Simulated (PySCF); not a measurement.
Ranking problems on computed properties.

All species are isolated and taken at one optimised geometry, non-relativistic unless stated; the electronic structure was computed with PySCF and density fitting.

Dipoles, sizes and rotational constants follow the conformer. The torsions of the flexible species, by atom-mapped SMILES:
- `[CH:1]#[C:2][C:3](=[O:4])[C:5](=[CH2:6])[S:7][SiH3:8]`: C2–C3–C5–C6 0°, C3–C5–S7–Si8 1°
- `[CH2:1]=[CH:2][C:3](=[CH2:4])[C:5]#[C:6][C:7]#[C:8][CH3:9]`: C1–C2–C3–C4 180°
- `[CH3:1][O:2][c:3]1[cH:4][cH:5][p:6][c:7]([Cl:8])[p:9]1`: C1–O2–C3–C4 180°
- `[OH:1][CH2:2][C@@H:3]([F:4])[C:5]([F:6])([F:7])[F:8]`: O1–C2–C3–F4 -66°, C2–C3–C5–F6 53°, H–O1–C2–C3 58°
- `[CH3:1][C:2](=[S:3])[c:4]1[n:5][c:6]([CH3:7])[n:8][s:9]1`: C1–C2–C4–N5 0°
- `[CH3:1][CH:2]([CH3:3])[CH2:4][CH2:5][CH2:6][F:7]`: C1–C2–C4–C5 -64°, C2–C4–C5–C6 -175°, C4–C5–C6–F7 66°

**Question.** Rank by HOMO–LUMO gap, highest first (CAM-B3LYP/def2-SVPD at GFN2-xTB geometries).
A. `C=CC(=C)C#CC#CC`
B. `C#CC(=O)C(=C)S[SiH3]`
C. `CC#CC1=CC=CC=C1`
D. `Clc1pccc(p1)OC`

**Answer.** C (7.97 eV), A (7.19 eV), D (6.84 eV), B (6.04 eV).

**Question.** By how much do the two ends of that ranking differ?

**Answer.** By 1.93 eV, between `CC#Cc1ccccc1` and `C#CC(=O)C(=C)S[SiH3]`.

**Question.** Rank by lowest singlet excitation, highest first (TDDFT CAM-B3LYP/def2-SVPD at GFN2-xTB geometries).
A. `C#CCC#CC(C)=O`
B. `C=CC(=C)C#CC#CC`
C. `OC[C@@H](F)C(F)(F)F`
D. `Fc1ncco1`
E. `COc1pc(pcc1)Cl`

**Answer.** C (7.54 eV), D (6.62 eV), B (4.28 eV), A (4.11 eV), E (3.86 eV).

**Question.** Rank by smallest rotational constant, highest first (GFN2-xTB).
A. `C#CCC#CC(C)=O`
B. `CC(=S)c1nc(C)ns1`
C. `O=c1cccccc1`
D. `Fc1ncco1`

**Answer.** D (2.792 GHz), C (1.327 GHz), A (0.757 GHz), B (0.630 GHz).

**Question.** By how much do the two ends of that ranking differ?

**Answer.** By 2.162 GHz, between `Fc1ncco1` and `CC(=S)c1nc(C)ns1`.

**Question.** Rank by dipole moment, highest first (CAM-B3LYP/def2-SVPD at GFN2-xTB geometries).
A. `C#CC(=O)C(=C)S[SiH3]`
B. `CC#Cc1ccccc1`
C. `C=CC(=C)C#CC#CC`
D. `COc1ccpc(Cl)p1`
E. `C(C(C)C)CCF`
F. `OC[C@@H](F)C(F)(F)F`
G. `O=C(C)C#CCC#C`

**Answer.** A (4.17 D), G (3.38 D), D (2.97 D), F (2.59 D), E (1.83 D), C (0.86 D), B (0.48 D).

**Question.** Give the two extremes of that set in atomic units.

**Answer.** `CC#Cc1ccccc1`: 0.19 au; `C#CC(=O)C(=C)S[SiH3]`: 1.64 au.

**Question.** Rank by static isotropic polarisability, lowest first (CAM-B3LYP/def2-SVPD at GFN2-xTB geometries).
A. `C#CCC#CC(C)=O`
B. `O=C(C#C)C(=C)S[SiH3]`
C. `CC#Cc1ccccc1`
D. `OC[C@@H](F)C(F)(F)F`

**Answer.** D (45.8 au), A (83.4 au), C (107.7 au), B (111.3 au).

**Question.** Rank by electronic spatial extent ⟨r²⟩ about the centre of nuclear charge, highest first (CAM-B3LYP/def2-SVPD at GFN2-xTB geometries).
A. `Fc1ncco1`
B. `C=CC(=C)C#CC#CC`
C. `C(#CC)c1ccccc1`
D. `C#CCC#CC(C)=O`

**Answer.** B (2055 bohr²), C (1540 bohr²), D (1419 bohr²), A (414 bohr²).

**Question.** By how much do the two ends of that ranking differ?

**Answer.** By 1641 bohr², between `C=CC(=C)C#CC#CC` and `Fc1ncco1`.

Wall times: TDDFT B3LYP/def2-SVPD (2 runs, 14 to 15 atoms), 25 to 38 s each; TDDFT CAM-B3LYP/def2-SVPD (8 runs, 8 to 20 atoms), 23 to 85 s each. They ran on one thread of various Arm Neoverse processors (where recorded). This isn't a like-for-like benchmark. Some hosts were shared with other jobs, which can slow a run.
